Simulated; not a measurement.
def2 core potentials replace the inner electrons of Sb.

Species: SbSi16H36 nanodot (central Si replaced) (charge 0, multiplicity 2).

Level of theory: PBE-D3(BJ)/def2-SVP. No frequencies were computed at this level.

Input:
```yaml
crystal:
  periodic: [false, false, false]
  atoms:
    - { symbol: Sb, position_ang: [0.058314, -0.019147, -0.154555] }
    - { symbol: Si, position_ang: [-1.22949, -1.564756, 1.549407] }
    - { symbol: Si, position_ang: [-2.327227, 1.997352, -1.818352] }
    - { symbol: Si, position_ang: [1.772667, -1.706369, -1.266451] }
    - { symbol: Si, position_ang: [1.592149, 1.387853, 1.470952] }
    - { symbol: Si, position_ang: [-2.938978, -2.507844, 0.263746] }
    - { symbol: Si, position_ang: [-2.563953, 0.42326, -3.515228] }
    - { symbol: Si, position_ang: [-2.194012, -0.111557, 3.098358] }
    - { symbol: Si, position_ang: [-4.263197, 2.69182, -0.741739] }
    - { symbol: Si, position_ang: [0.469717, -3.48492, -2.048746] }
    - { symbol: Si, position_ang: [0.011584, -3.258655, 2.577731] }
    - { symbol: Si, position_ang: [-0.699057, 3.605304, -2.231166] }
    - { symbol: Si, position_ang: [0.204437, 3.14349, 2.152643] }
    - { symbol: Si, position_ang: [3.564963, -2.467284, 0.037762] }
    - { symbol: Si, position_ang: [2.562058, -0.455162, -3.08264] }
    - { symbol: Si, position_ang: [2.455269, 0.270518, 3.335965] }
    - { symbol: Si, position_ang: [3.310311, 2.222903, 0.129347] }
    - { symbol: H, position_ang: [-2.639977, -3.883472, -0.136335] }
    - { symbol: H, position_ang: [-3.178772, -1.731764, -0.955498] }
    - { symbol: H, position_ang: [-4.206796, -2.558843, 0.99623] }
    - { symbol: H, position_ang: [-1.396943, -0.4777, -3.526142] }
    - { symbol: H, position_ang: [-2.689096, 0.93475, -4.88634] }
    - { symbol: H, position_ang: [-3.750996, -0.414307, -3.314061] }
    - { symbol: H, position_ang: [-1.199964, 0.518848, 3.970533] }
    - { symbol: H, position_ang: [-2.929024, 0.961227, 2.427189] }
    - { symbol: H, position_ang: [-3.14176, -0.804116, 3.974243] }
    - { symbol: H, position_ang: [-3.922627, 3.454569, 0.465624] }
    - { symbol: H, position_ang: [-5.214754, 3.541944, -1.473115] }
    - { symbol: H, position_ang: [-5.041406, 1.526299, -0.303026] }
    - { symbol: H, position_ang: [1.11178, -4.189344, -3.161644] }
    - { symbol: H, position_ang: [-0.836913, -3.027144, -2.521694] }
    - { symbol: H, position_ang: [0.220196, -4.49205, -1.014574] }
    - { symbol: H, position_ang: [1.209129, -2.773478, 3.264502] }
    - { symbol: H, position_ang: [0.456689, -4.257658, 1.600925] }
    - { symbol: H, position_ang: [-0.7826, -3.979434, 3.577277] }
    - { symbol: H, position_ang: [-0.2825, 4.2741, -0.991712] }
    - { symbol: H, position_ang: [0.503873, 2.966657, -2.785187] }
    - { symbol: H, position_ang: [-1.040957, 4.684508, -3.168627] }
    - { symbol: H, position_ang: [0.734982, 4.451817, 1.763482] }
    - { symbol: H, position_ang: [-1.136923, 3.029074, 1.571001] }
    - { symbol: H, position_ang: [0.050069, 3.187465, 3.608311] }
    - { symbol: H, position_ang: [4.446326, -1.365677, 0.436182] }
    - { symbol: H, position_ang: [4.400187, -3.42057, -0.69967] }
    - { symbol: H, position_ang: [3.138893, -3.146046, 1.262488] }
    - { symbol: H, position_ang: [3.915354, 0.056966, -2.862009] }
    - { symbol: H, position_ang: [2.612009, -1.229625, -4.324975] }
    - { symbol: H, position_ang: [1.696057, 0.698449, -3.342125] }
    - { symbol: H, position_ang: [3.355101, 1.127093, 4.114072] }
    - { symbol: H, position_ang: [3.219772, -0.926258, 2.981436] }
    - { symbol: H, position_ang: [1.392011, -0.154465, 4.251438] }
    - { symbol: H, position_ang: [3.89304, 3.449984, 0.676801] }
    - { symbol: H, position_ang: [4.414588, 1.269822, -0.011318] }
    - { symbol: H, position_ang: [2.835561, 2.529337, -1.219415] }
basis:
  gaussian: { orbitals: def2-svp }
hamiltonian:
  xc: pbe
  dispersion: d3bj
relax:
  max_steps: 150
  f_tol: 0.02
scf:
  lower_state_search: light
magnetization:
  spin_polarized: true
  initial_magnetization: 1
```

Output:

```
[...]
these checks for a lower state are left out or cut short: starts, cluster_reference, orbital_swaps, neighbouring_geometries, increment
5540 factors; their error is unknown
mean field -133058.84536431 eV, -4889.8223766136 hartree, gradient 1.6e-5 eV, S^2 0.753975; 0 other end points of the search recorded, 0 dependent functions left out
reference -133058.84545414 eV, -4889.8223799150 hartree; 142, 141 occupied and 352, 353 virtual orbitals, 5540 factors
relax step  24: F+E_penalty+E_count = -133061.62913447 eV  Δ(F+E_penalty+E_count) = +9.301e-4 eV  max|allowed force component| = 1.513e-1 eV/Å  Δτ_max = 0.1715 Å  (35 SCF iters, rejected (line search))
these checks for a lower state are left out or cut short: starts, cluster_reference, orbital_swaps, neighbouring_geometries, increment
5540 factors; their error is unknown
mean field evaluation 192: about -133058.8304 eV, gradient 1.7e-5 eV
mean field -133058.83040327 eV, -4889.8218268056 hartree, gradient 1.7e-5 eV, S^2 0.754103; 0 other end points of the search recorded, 0 dependent functions left out
reference -133058.83049313 eV, -4889.8218301077 hartree; 142, 141 occupied and 352, 353 virtual orbitals, 5540 factors
relax step  25: F+E_penalty+E_count = -133061.61148208 eV  Δ(F+E_penalty+E_count) = +1.858e-2 eV  max|allowed force component| = 1.760e-1 eV/Å  Δτ_max = 0.0858 Å  (37 SCF iters, rejected (line search))
these checks for a lower state are left out or cut short: starts, cluster_reference, orbital_swaps, neighbouring_geometries, increment
5540 factors; their error is unknown
mean field -133058.84902912 eV, -4889.8225112931 hartree, gradient 2.5e-5 eV, S^2 0.753968; 0 other end points of the search recorded, 0 dependent functions left out
reference -133058.84911890 eV, -4889.8225145924 hartree; 142, 141 occupied and 352, 353 virtual orbitals, 5540 factors
relax step  26: F+E_penalty+E_count = -133061.63161192 eV  Δ(F+E_penalty+E_count) = -1.547e-3 eV  max|allowed force component| = 8.941e-3 eV/Å  Δτ_max = 0.0429 Å  (35 SCF iters, accepted)
these checks for a lower state are left out or cut short: starts, cluster_reference, orbital_swaps, neighbouring_geometries, increment
5540 factors; their error is unknown
mean field -133058.85017043 eV, -4889.8225532355 hartree, gradient 1.3e-5 eV, S^2 0.753982; 0 other end points of the search recorded, 0 dependent functions left out
reference -133058.85026028 eV, -4889.8225565371 hartree; 142, 141 occupied and 352, 353 virtual orbitals, 5540 factors
relax step  27: F+E_penalty+E_count = -133061.63390556 eV  Δ(F+E_penalty+E_count) = -2.294e-3 eV  max|allowed force component| = 3.527e-2 eV/Å  Δτ_max = 0.0975 Å  (35 SCF iters, accepted)
these checks for a lower state are left out or cut short: starts, cluster_reference, orbital_swaps, neighbouring_geometries, increment
5540 factors; their error is unknown
mean field -133058.84846965 eV, -4889.8224907329 hartree, gradient 2.4e-5 eV, S^2 0.753998; 0 other end points of the search recorded, 0 dependent functions left out
reference -133058.84855951 eV, -4889.8224940351 hartree; 142, 141 occupied and 352, 353 virtual orbitals, 5540 factors
relax step  28: F+E_penalty+E_count = -133061.63288238 eV  Δ(F+E_penalty+E_count) = +1.023e-3 eV  max|allowed force component| = 1.378e-1 eV/Å  Δτ_max = 0.1465 Å  (34 SCF iters, rejected (line search))
these checks for a lower state are left out or cut short: starts, cluster_reference, orbital_swaps, neighbouring_geometries, increment
5540 factors; their error is unknown
mean field -133058.84680625 eV, -4889.8224296040 hartree, gradient 1.5e-5 eV, S^2 0.753948; 0 other end points of the search recorded, 0 dependent functions left out
reference -133058.84689607 eV, -4889.8224329049 hartree; 142, 141 occupied and 352, 353 virtual orbitals, 5540 factors
relax step  29: F+E_penalty+E_count = -133061.63101012 eV  Δ(F+E_penalty+E_count) = +2.895e-3 eV  max|allowed force component| = 8.105e-2 eV/Å  Δτ_max = 0.0732 Å  (36 SCF iters, rejected (line search))
these checks for a lower state are left out or cut short: starts, cluster_reference, orbital_swaps, neighbouring_geometries, increment
5540 factors; their error is unknown
mean field evaluation 224: about -133058.8509 eV, gradient 4.3e-3 eV
mean field -133058.85094076 eV, -4889.8225815445 hartree, gradient 1.5e-5 eV, S^2 0.753974; 0 other end points of the search recorded, 0 dependent functions left out
reference -133058.85103062 eV, -4889.8225848466 hartree; 142, 141 occupied and 352, 353 virtual orbitals, 5540 factors
relax step  30: F+E_penalty+E_count = -133061.63494191 eV  Δ(F+E_penalty+E_count) = -1.036e-3 eV  max|allowed force component| = 6.834e-3 eV/Å  Δτ_max = 0.0348 Å  (31 SCF iters, accepted)
these checks for a lower state are left out or cut short: starts, cluster_reference, orbital_swaps, neighbouring_geometries, increment
5540 factors; their error is unknown
mean field -133058.85190389 eV, -4889.8226169388 hartree, gradient 1.2e-5 eV, S^2 0.753981; 0 other end points of the search recorded, 0 dependent functions left out
reference -133058.85199373 eV, -4889.8226202405 hartree; 142, 141 occupied and 352, 353 virtual orbitals, 5540 factors
relax step  31: F+E_penalty+E_count = -133061.63652177 eV  Δ(F+E_penalty+E_count) = -1.580e-3 eV  max|allowed force component| = 1.378e-2 eV/Å  Δτ_max = 0.0747 Å  (35 SCF iters, accepted)
these checks for a lower state are left out or cut short: starts, cluster_reference, orbital_swaps, neighbouring_geometries, increment
5540 factors; their error is unknown
mean field -133058.85265449 eV, -4889.8226445230 hartree, gradient 1.2e-5 eV, S^2 0.753985; 0 other end points of the search recorded, 0 dependent functions left out
reference -133058.85274428 eV, -4889.8226478225 hartree; 142, 141 occupied and 352, 353 virtual orbitals, 5540 factors
relax step  32: F+E_penalty+E_count = -133061.63791371 eV  Δ(F+E_penalty+E_count) = -1.392e-3 eV  max|allowed force component| = 5.260e-2 eV/Å  Δτ_max = 0.1087 Å  (35 SCF iters, accepted)
these checks for a lower state are left out or cut short: starts, cluster_reference, orbital_swaps, neighbouring_geometries, increment
5540 factors; their error is unknown
mean field -133058.85232077 eV, -4889.8226322591 hartree, gradient 1.3e-5 eV, S^2 0.753981; 0 other end points of the search recorded, 0 dependent functions left out
reference -133058.85241045 eV, -4889.8226355546 hartree; 142, 141 occupied and 352, 353 virtual orbitals, 5540 factors
relax step  33: F+E_penalty+E_count = -133061.63851230 eV  Δ(F+E_penalty+E_count) = -5.986e-4 eV  max|allowed force component| = 5.533e-2 eV/Å  Δτ_max = 0.0780 Å  (35 SCF iters, accepted)
these checks for a lower state are left out or cut short: starts, cluster_reference, orbital_swaps, neighbouring_geometries, increment
5540 factors; their error is unknown
mean field -133058.85331630 eV, -4889.8226688440 hartree, gradient 2.1e-5 eV, S^2 0.753984; 0 other end points of the search recorded, 0 dependent functions left out
reference -133058.85340597 eV, -4889.8226721393 hartree; 142, 141 occupied and 352, 353 virtual orbitals, 5540 factors
relax step  34: F+E_penalty+E_count = -133061.63935827 eV  Δ(F+E_penalty+E_count) = -8.460e-4 eV  max|allowed force component| = 3.130e-2 eV/Å  Δτ_max = 0.0237 Å  (30 SCF iters, accepted)
these checks for a lower state are left out or cut short: starts, cluster_reference, orbital_swaps, neighbouring_geometries, increment
5540 factors; their error is unknown
mean field evaluation 256: about -133058.8537 eV, gradient 3.4e-3 eV
mean field -133058.85366984 eV, -4889.8226818365 hartree, gradient 1.9e-5 eV, S^2 0.753995; 0 other end points of the search recorded, 0 dependent functions left out
reference -133058.85375948 eV, -4889.8226851303 hartree; 142, 141 occupied and 352, 353 virtual orbitals, 5540 factors
relax step  35: F+E_penalty+E_count = -133061.63978211 eV  Δ(F+E_penalty+E_count) = -4.238e-4 eV  max|allowed force component| = 1.330e-2 eV/Å  Δτ_max = 0.0351 Å  (31 SCF iters, accepted)
5540 factors; their error is unknown
mean field -133058.85366984 eV, -4889.8226818365 hartree, gradient 1.9e-5 eV, S^2 0.753995; 1 other end points of the search recorded, 0 dependent functions left out
reference -133058.85375948 eV, -4889.8226851304 hartree; 142, 141 occupied and 352, 353 virtual orbitals, 5540 factors
Total energy: -133061.63987174 eV, -4889.9250728676 hartree
Atom 0 at    -0.000226    -0.045411    -0.385941 Å, force    -0.004230     0.001742    -0.002418 eV/Å
Atom 1 at    -1.382474    -1.390169     1.352061 Å, force     0.000224     0.002410    -0.004503 eV/Å
Atom 2 at    -2.008386     1.663198    -1.284848 Å, force     0.013297    -0.000843     0.003574 eV/Å
Atom 3 at     1.954562    -1.836136    -1.124290 Å, force    -0.001335     0.004475     0.000226 eV/Å
Atom 4 at     1.360687     1.479727     1.227730 Å, force    -0.005787    -0.000854    -0.000645 eV/Å
Atom 5 at    -3.174434    -2.331673     0.148352 Å, force     0.006699     0.003462     0.002873 eV/Å
Atom 6 at    -2.596754     0.488723    -3.239507 Å, force    -0.005554    -0.001074    -0.001244 eV/Å
Atom 7 at    -2.264109     0.063676     2.974340 Å, force     0.002479    -0.002961    -0.001411 eV/Å
Atom 8 at    -3.986936     2.434051    -0.263581 Å, force    -0.010217     0.002787    -0.004762 eV/Å
Atom 9 at     0.668302    -3.537092    -2.120053 Å, force     0.001581    -0.005131    -0.001202 eV/Å
Atom 10 at    -0.136550    -3.116850     2.349669 Å, force    -0.002650     0.002737     0.001552 eV/Å
Atom 11 at    -0.684270     3.448204    -2.052112 Å, force    -0.003857     0.009811     0.000100 eV/Å
Atom 12 at     0.090776     3.303158     2.034456 Å, force     0.002045    -0.001681     0.001467 eV/Å
Atom 13 at     3.691899    -2.683751     0.216606 Å, force     0.004418    -0.009457    -0.001225 eV/Å
Atom 14 at     2.917695    -0.720242    -2.965790 Å, force     0.002467    -0.000556    -0.002657 eV/Å
Atom 15 at     2.259810     0.363184     3.090904 Å, force     0.001535     0.004122    -0.002942 eV/Å
Atom 16 at     3.187563     2.265307    -0.034113 Å, force    -0.000488    -0.002183     0.003203 eV/Å
Atom 17 at    -2.664883    -3.005513    -1.096103 Å, force     0.003496    -0.005830    -0.007291 eV/Å
Atom 18 at    -4.151773    -1.255755    -0.237002 Å, force    -0.006690     0.006491    -0.003285 eV/Å
Atom 19 at    -3.880525    -3.351097     1.003091 Å, force    -0.003666    -0.004593     0.007811 eV/Å
Atom 20 at    -1.344559     0.032146    -3.943166 Å, force     0.009983     0.002708     0.001905 eV/Å
Atom 21 at    -3.387220     1.359594    -4.182147 Å, force    -0.005069     0.005345    -0.002667 eV/Å
Atom 22 at    -3.424247    -0.726951    -2.915367 Å, force    -0.002185    -0.009573     0.004924 eV/Å
Atom 23 at    -1.176581     0.893416     3.600645 Å, force    -0.000899     0.000702     0.000597 eV/Å
Atom 24 at    -3.276340     0.982352     2.348322 Å, force     0.000755     0.000145     0.001157 eV/Å
Atom 25 at    -2.940446    -0.739446     4.055565 Å, force     0.000056     0.000985     0.000369 eV/Å
Atom 26 at    -3.710374     3.278124     0.950527 Å, force     0.006812    -0.002582    -0.001027 eV/Å
Atom 27 at    -4.752396     3.273793    -1.258404 Å, force    -0.002004     0.001203    -0.000036 eV/Å
Atom 28 at    -4.858094     1.273279     0.135274 Å, force     0.004187    -0.003759    -0.001203 eV/Å
Atom 29 at     1.541993    -4.424735    -2.968909 Å, force    -0.000029    -0.001131    -0.000705 eV/Å
Atom 30 at    -0.368877    -2.896268    -3.007681 Å, force     0.001990     0.005791     0.001514 eV/Å
Atom 31 at    -0.042532    -4.393255    -1.106821 Å, force     0.000380     0.002825     0.002734 eV/Å
Atom 32 at     1.033273    -2.579574     3.123636 Å, force    -0.000069    -0.001337     0.000510 eV/Å
Atom 33 at     0.359245    -4.080626     1.308477 Å, force     0.000176    -0.000410     0.000442 eV/Å
Atom 34 at    -1.048708    -3.852523     3.298007 Å, force     0.001504    -0.001310     0.000825 eV/Å
Atom 35 at    -0.013210     4.170395    -0.911162 Å, force    -0.000864    -0.000634     0.000669 eV/Å
Atom 36 at     0.395321     2.903338    -2.952130 Å, force    -0.003422    -0.004549     0.002359 eV/Å
Atom 37 at    -1.499085     4.451569    -2.827452 Å, force     0.001877     0.001638    -0.001841 eV/Å
Atom 38 at     0.709439     4.600531     1.587074 Å, force    -0.000071     0.000241     0.000007 eV/Å
Atom 39 at    -1.335469     3.246914     1.562645 Å, force     0.000855    -0.001152    -0.000888 eV/Å
Atom 40 at     0.102311     3.266867     3.541046 Å, force    -0.001045     0.001416     0.000551 eV/Å
Atom 41 at     4.626156    -1.565947     0.595231 Å, force    -0.004130     0.003366    -0.002818 eV/Å
Atom 42 at     4.476877    -3.713410    -0.560294 Å, force     0.001616    -0.001541     0.000558 eV/Å
Atom 43 at     3.170848    -3.334052     1.468652 Å, force    -0.004149     0.001532    -0.000452 eV/Å
Atom 44 at     4.129942     0.074500    -2.559660 Å, force    -0.000989    -0.000501     0.002569 eV/Å
Atom 45 at     3.333783    -1.712079    -4.022339 Å, force    -0.000058    -0.000718    -0.000319 eV/Å
Atom 46 at     1.906604     0.221234    -3.570542 Å, force    -0.001929    -0.000208     0.001880 eV/Å
Atom 47 at     3.164142     1.341462     3.797954 Å, force     0.001656    -0.003042     0.002886 eV/Å
Atom 48 at     3.072245    -0.831536     2.677242 Å, force    -0.000182     0.000598     0.000437 eV/Å
Atom 49 at     1.184836    -0.069273     4.048955 Å, force     0.000274     0.000423    -0.000978 eV/Å
Atom 50 at     3.763287     3.488535     0.630386 Å, force     0.001173    -0.000633    -0.001291 eV/Å
Atom 51 at     4.251802     1.203097    -0.104927 Å, force    -0.000075     0.001235    -0.001003 eV/Å
Atom 52 at     2.755225     2.620754    -1.431203 Å, force     0.000104     0.000053     0.001115 eV/Å
Dipole moment:    -0.007192    -0.021734     0.242765 e Å
```

Cost: very roughly 110 core-minutes.
